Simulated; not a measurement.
Question: Coherent X-ray form factor from a spherical all-electron density. All-electron calculation, scalar-relativistic Kohn-Sham, r2SCAN, spin-polarised, spherical densities, finite nucleus; meta-GGA in the generalised Kohn-Sham scheme; Fermi nuclear charge, rms radius of each element as measured or else 0.836 A^(1/3) + 0.57 fm. Program: a radial shooting solver on a logarithmic mesh with Libxc functionals.

| sin(theta)/lambda (1/angstrom) | f0 (electrons) |
|---|---|
| 0.05 | 51.932 |
| 0.1 | 51.730 |
| 0.15 | 51.395 |
| 0.2 | 50.933 |
| 0.25 | 50.347 |
| 0.3 | 49.644 |
| 0.4 | 47.922 |
| 0.5 | 45.841 |
| 0.6 | 43.485 |
| 0.8 | 38.310 |
| 1 | 33.072 |
| 1.25 | 27.214 |
| 1.5 | 22.591 |
| 2 | 16.923 |

The species is in the configuration that NIST lists as its ground one. Which atom or ion scatters so?

Answer: The actinium ion Ac37+, [Kr] 4d10 4f6. Extrapolating in s^2 from the first two rows gives f0(0) = 52.0, near the electron count 52; among species with that count, the fall with angle is slower the higher Z, and the table is that of Z = 89; from so few rows the species is fixed only to a neighbour or two.

Timing: the run behind this took 0.17 s of wall time on one thread (processor not recorded).
